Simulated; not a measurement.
Species: Cf87+. Configuration: [Ne] 3s1 (the NIST ground configuration). Method: scalar-relativistic Kohn-Sham, PBEsol, spin-polarised, spherical densities, finite nucleus; open shells are filled with parallel spins first (spin-orbit coupling, left out, can overturn this in heavy ions); Fermi nuclear charge, rms radius 5.84 fm (estimated from 0.836 A^(1/3) + 0.57 fm); computed with a radial shooting solver on a logarithmic mesh with Libxc functionals.

Radial electron density D(r) = 4 pi r^2 rho(r):

| r (bohr) | D(r) (e/bohr) | spin D(r) |
|---|---|---|
| 0.0005693 | 14.88 | 0.278 |
| 0.0006317 | 17.04 | 0.317 |
| 0.0007065 | 19.69 | 0.365 |
| 0.000784 | 22.46 | 0.415 |
| 0.0008699 | 25.58 | 0.470 |
| 0.0009653 | 29.07 | 0.531 |
| 0.00108 | 33.27 | 0.604 |
| 0.001198 | 37.62 | 0.678 |
| 0.001329 | 42.42 | 0.759 |
| 0.001475 | 47.69 | 0.845 |
| 0.001637 | 53.43 | 0.937 |
| 0.001831 | 60.14 | 1.04 |
| 0.002031 | 66.85 | 1.14 |
| 0.002254 | 73.96 | 1.24 |
| 0.002501 | 81.42 | 1.34 |
| 0.002797 | 89.75 | 1.44 |
| 0.003104 | 97.63 | 1.53 |
| 0.003444 | 105.5 | 1.60 |
| 0.003821 | 113.1 | 1.65 |
| 0.00424 | 120.3 | 1.68 |
| 0.004743 | 127.3 | 1.67 |
| 0.005263 | 132.9 | 1.63 |
| 0.005839 | 137.2 | 1.54 |
| 0.006479 | 140.0 | 1.41 |
| 0.007247 | 141.2 | 1.22 |
| 0.008042 | 140.5 | 1.00 |
| 0.008923 | 138.1 | 0.759 |
| 0.009901 | 134.2 | 0.506 |
| 0.01099 | 129.2 | 0.272 |
| 0.01229 | 123.2 | 0.0792 |
| 0.01363 | 118.0 | -0.00494 |
| 0.01513 | 113.8 | 0.0426 |
| 0.01679 | 111.6 | 0.254 |
| 0.01878 | 112.4 | 0.684 |
| 0.02083 | 116.3 | 1.26 |
| 0.02312 | 123.3 | 1.96 |
| 0.02565 | 132.7 | 2.69 |
| 0.02846 | 143.2 | 3.33 |
| 0.03184 | 153.5 | 3.76 |
| 0.03533 | 160.0 | 3.78 |
| 0.0392 | 161.6 | 3.36 |
| 0.04349 | 156.8 | 2.53 |
| 0.04865 | 144.1 | 1.40 |
| 0.05398 | 126.4 | 0.450 |
| 0.0599 | 105.0 | -0.00600 |
| 0.06646 | 82.46 | 0.371 |
| 0.07375 | 61.61 | 1.74 |
| 0.08249 | 43.24 | 4.14 |
| 0.09153 | 30.84 | 6.74 |
| 0.1016 | 22.53 | 9.01 |
| 0.1127 | 17.15 | 10.3 |
| 0.126 | 13.12 | 10.2 |
| 0.1399 | 10.01 | 8.88 |
| 0.1552 | 7.157 | 6.77 |
| 0.1722 | 4.631 | 4.52 |
| 0.1911 | 2.648 | 2.62 |
| 0.2137 | 1.238 | 1.23 |
| 0.2371 | 0.5183 | 0.518 |
| 0.2631 | 0.1821 | 0.182 |
| 0.292 | 0.05279 | 0.0528 |
| 0.3266 | 0.01097 | 0.0110 |
| 0.3624 | 0.002001 | 0.00200 |
| 0.4021 | 0.0002819 | 0.000282 |

D(r) has 2 maxima, at r = 0.00731, 0.0383 bohr, and minima at 0.0173 bohr, inside which lie 1.94 electrons.

Time and hardware: the calculation behind this took 0.08 s on one thread (processor not recorded).
